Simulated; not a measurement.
A set of 12 reactions (isomerisation), with CCSD(T)/CBS values in kJ/mol:

```csv
reaction,ΔE
`CC(F)[O][AlH2]` → `[CH3][Al]([F])[CH2]O`,-93.6
`O=C[SiH]([SiH3])S` → `O[Si]1(S)C[SiH2]1`,-135.3
`C=C1OCC1=O` → `C#CC(=O)OC`,4.7
`BCS[SiH2]C` → `CB[SiH2]SC`,14.5
`C=[C]1[S][Al]1[CH3]` → `CSC#[C][AlH2]`,142.1
`C=C(Cl)[SiH2]C` → `C[Si@H]1C[C@H]1Cl`,49.0
`N[SiH]1[O][GeH2]1` → `[NH2][Ge][O][SiH3]`,-83.7
`N[Si](O)(F)CF` → `NC(F)O[SiH2]F`,137.5
`N[Si](O)(F)CF` → `N[C@@H](F)[Si@@H](O)F`,111.7
`F/C=C/C(F)=C(F)F` → `FC(F)=CC=C(F)F`,-45.3
`NC(O)(F)CO` → `CNC(O)(O)F`,-6.2
`C=C(Cl)[SiH2]C` → `C[C@H]1[SiH2][C@@H]1Cl`,94.9
```

Isolated molecules relaxed with PBE0-D4/def2-TZVP; ΔE leaves out vibrations. CBS: MP2 limit from def2 TZ/QZ plus the TZ coupled-cluster correction, frozen cores. DFT in def2-TZVPP. B3LYP here is the variant with VWN-RPA as its local correlation; programs differ in this. For Ge outer-core shells are correlated without core-valence functions, which leaves a few kJ/mol of doubt a bond. Scalar relativity is left out up to krypton. Each species was taken in one conformer, which may not be the lowest.

Problem. Give the mean, mean absolute and largest difference (level minus CCSD(T)/CBS, kJ/mol) for: PBE0-D4, B3LYP-D4, ωB97X-V, B2PLYP, PBE, r2SCAN, PBE0, B3LYP, HF/def2-TZVPP, CCSD/def2-TZVPP, HF/def2-QZVPP, MP2/def2-QZVPP, SCS-MP2/def2-QZVPP, MP2/CBS(def2). (An estimate is asked.)

Solution. The calculation gave: 
```tsv
level	mean	mean absolute	largest
PBE0-D4	-0.3	10.6	27.4
B3LYP-D4	0.6	7.4	19.0
ωB97X-V	-0.6	7.9	17.9
B2PLYP	-1.2	5.2	10.9
PBE	-0.7	11.6	24.3
r2SCAN	0.6	8.0	16.9
PBE0	-0.8	10.7	26.1
B3LYP	-0.4	7.6	20.3
HF/def2-TZVPP	0.6	19.8	-38.7
CCSD/def2-TZVPP	-0.2	3.7	8.9
HF/def2-QZVPP	0.5	19.7	-39.2
MP2/def2-QZVPP	-3.4	6.1	-16.3
SCS-MP2/def2-QZVPP	-2.0	4.0	-15.4
MP2/CBS(def2)	-3.5	6.6	-19.0
```

The largest T1 diagnostic in the set is 0.016, for `C#CC(=O)OC` (customary mark 0.02).

CCSD(T)/CBS is a level of theory with its own doubt, and the functionals carry their triple-zeta basis error, so these figures describe this set and don't rank the functionals.

Wall-clock times of runs on species here (9 to 14 atoms): PBE0-D4/def2-TZVPP single point (22 runs), 1.2 to 4.8 s each; B3LYP-D4/def2-TZVPP single point (22 runs), 2 to 8.5 s each; wB97X-V/def2-TZVPP single point (22 runs), 2.9 to 10 s each; PBE0-D4/def2-TZVP relaxation (22 runs), 12 s to 2.3 min each; PBE0-D4/def2-TZVP vibrational analysis (17 runs), 74 s to 11 min each; CCSD(T)/def2-TZVPP single point (22 runs), 58 s to 11 min each. They ran on 4 threads of various AMD EPYC, Arm Neoverse and Intel Xeon processors (where recorded). Some hosts were shared, so the times are rough. The program was a development build.
